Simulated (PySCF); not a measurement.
Species: C₂H₁₁NSSi₂.
Bonds: C1–C2, C2–S3, S3–Si4, Si4–N5, N5–Si6. Hydrogens: H7, H8, H9 on C1; H10, H11 on C2; H12, H13 on Si4; H14 on N5; H15, H16, H17 on Si6.

Theory: PBE0-D3(BJ)/def2-SVP geometry optimisation, gas phase (PySCF).

Q: What internal coordinates does the optimisation give?

A: 
| bond | length (Å) | order |
| --- | --- | --- |
| C1–C2 | 1.516 | single |
| C2–S3 | 1.833 | single |
| S3–Si4 | 2.147 | single |
| Si4–N5 | 1.732 | single |
| N5–Si6 | 1.743 | single |
| C1–H7, C1–H8, C1–H9 | 1.101 | single |
| C2–H10, C2–H11 | 1.101 | single |
| Si4–H12, Si4–H13 | 1.496 | single |
| N5–H14 | 1.018 | single |
| Si6–H15, Si6–H16, Si6–H17 | 1.495 | single |

Bonds in one row agree within 0.01 Å and their mean is given. Orders are formal, as drawn. A selection of angles:
| angle | degrees |
| --- | --- |
| C2–C1–H7 | 110.5 |
| H7–C1–H8 | 108.4 |
| C1–C2–S3 | 114.1 |
| C1–C2–H10 | 110.9 |
| S3–C2–H10 | 104.3 |
| S3–C2–H11 | 108.6 |
| H10–C2–H11 | 107.0 |
| C2–S3–Si4 | 100.4 |
| S3–Si4–N5 | 108.8 |
| S3–Si4–H12 | 105.4 |
| S3–Si4–H13 | 114.3 |
| N5–Si4–H12 | 113.5 |
| N5–Si4–H13 | 106.0 |
| H12–Si4–H13 | 109.0 |
| Si4–N5–Si6 | 129.3 |
| Si4–N5–H14 | 114.6 |
| Si6–N5–H14 | 115.6 |
| N5–Si6–H15 | 107.4 |
| N5–Si6–H16 | 110.8 |
| N5–Si6–H17 | 112.6 |
| H15–Si6–H16 | 109.6 |
| H16–Si6–H17 | 107.3 |

Dihedral angles: C1–C2–S3–Si4 72° (synclinal); C2–S3–Si4–N5 152° (antiperiplanar); S3–Si4–N5–Si6 115° (anticlinal). The mirror-image conformer, all signs reversed, is as good.

S3 (sulfur bonded to C and Si) is bent (angle 100.4°). Of the pairs four or more bonds apart, Si4···H9 is among the closest relative to their van der Waals radii: 3.10 Å, 94 % of the sum of Bondi's values. N5 (nitrogen bridging silicon atoms) is planar (angles 129.3°, 115.6° and 114.6°, sum 359.5°, 0.06 Å off the plane of its three neighbours). Si6 (SiH3 silicon) is tetrahedral (angles from 107.3° to 112.6°). Si4 (SiH2 silicon) is distorted tetrahedral (angles from 105.4° to 114.3°).

Point group: C1 (no symmetry element, even within 0.4 Å). Not checked by PBE0-D3(BJ)/def2-SVP frequencies. The numbers are those of one conformer.

The PBE0-D3(BJ)/def2-SVP geometry optimisation behind this (17 atoms in its input) took 2.8 min of wall time on one thread of Arm Neoverse V2, with a peak memory of 0.67 GiB. The host was shared with other jobs.
